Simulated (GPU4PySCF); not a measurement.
C6H18Ga2O2, neutral, multiplicity 1. Atoms are numbered in the order given.

```xyz
28

Ga     0.0000     0.0000     1.4717
Ga     0.0000     0.0000    -1.4717
O     -0.9372     0.8953     0.0000
C     -1.1129     2.3014     0.0000
H     -1.6778     2.6042     0.8864
H     -1.6778     2.6042    -0.8864
H     -0.1528     2.8283     0.0000
C      1.1984     1.3149     2.3109
H      1.8627     0.8351     3.0340
H      1.8202     1.8026     1.5560
H      0.6385     2.0890     2.8428
C     -1.1984    -1.3149     2.3109
H     -0.6385    -2.0890     2.8428
H     -1.8627    -0.8351     3.0340
H     -1.8202    -1.8026     1.5560
O      0.9372    -0.8953     0.0000
C      1.1129    -2.3014     0.0000
H      1.6778    -2.6042    -0.8864
H      0.1528    -2.8283     0.0000
H      1.6778    -2.6042     0.8864
C      1.1984     1.3149    -2.3109
H      1.8627     0.8351    -3.0340
H      0.6385     2.0890    -2.8428
H      1.8202     1.8026    -1.5560
C     -1.1984    -1.3149    -2.3109
H     -0.6385    -2.0890    -2.8428
H     -1.8202    -1.8026    -1.5560
H     -1.8627    -0.8351    -3.0340
```

The structure is a stationary point at ωB97X-D3(BJ)/def2-TZVP. The isomer is the one that the SMILES or the coordinates give; other isomers of the formula were not compared. One conformer was computed; it need not be the lowest.

Computed with TDDFT-PBE/def2-SVPD run with GPU4PySCF.

Vertical excitations. Gas-phase values at a fixed geometry.

Computed UV-visible absorptions:
```json
[
 {"state": "S1", "energy (eV)": "5.16", "λ (nm)": "240", "f": "0.046", "main pairs": "HOMO→LUMO 99 %"},
 {"state": "S2", "energy (eV)": "5.57", "λ (nm)": "223", "f": "0.000", "main pairs": "HOMO→LUMO+1 100 %"},
 {"state": "S3", "energy (eV)": "5.63", "λ (nm)": "220", "f": "0.000", "main pairs": "HOMO→LUMO+2 80 %, HOMO−1→LUMO 20 %"},
 {"state": "S4", "energy (eV)": "5.74", "λ (nm)": "216", "f": "0.000", "main pairs": "HOMO−1→LUMO 80 %, HOMO→LUMO+2 19 %"},
 {"state": "S5", "energy (eV)": "6.02", "λ (nm)": "206", "f": "0.011", "main pairs": "HOMO−2→LUMO 100 %"},
 {"state": "S6", "energy (eV)": "6.03", "λ (nm)": "206", "f": "0.000", "main pairs": "HOMO→LUMO+3 100 %"},
 {"state": "S7", "energy (eV)": "6.12", "λ (nm)": "203", "f": "0.002", "main pairs": "HOMO−1→LUMO+1 100 %"},
 {"state": "S8", "energy (eV)": "6.21", "λ (nm)": "200", "f": "0.048", "main pairs": "HOMO−1→LUMO+2 94 %"},
 {"state": "S9", "energy (eV)": "6.25", "λ (nm)": "198", "f": "0.000", "main pairs": "HOMO−3→LUMO 100 %"},
 {"state": "S10", "energy (eV)": "6.39", "λ (nm)": "194", "f": "0.042", "main pairs": "HOMO→LUMO+4 89 %"},
 {"state": "S11", "energy (eV)": "6.46", "λ (nm)": "192", "f": "0.000", "main pairs": "HOMO−2→LUMO+1 100 %"},
 {"state": "S12", "energy (eV)": "6.52", "λ (nm)": "190", "f": "0.000", "main pairs": "HOMO−2→LUMO+2 99 %"},
 {"state": "T1", "energy (eV)": "5.07", "λ (nm)": "245", "f": "0", "main pairs": "HOMO→LUMO 100 %"},
 {"state": "T2", "energy (eV)": "5.48", "λ (nm)": "226", "f": "0", "main pairs": "HOMO→LUMO+1 100 %"},
 {"state": "T3", "energy (eV)": "5.56", "λ (nm)": "223", "f": "0", "main pairs": "HOMO→LUMO+2 61 %, HOMO−1→LUMO 38 %"},
 {"state": "T4", "energy (eV)": "5.64", "λ (nm)": "220", "f": "0", "main pairs": "HOMO−1→LUMO 61 %, HOMO→LUMO+2 39 %"}
]
```
Triplets are in the Tamm–Dancoff approximation, which puts them higher than full response would, so one can lie above its singlet here.
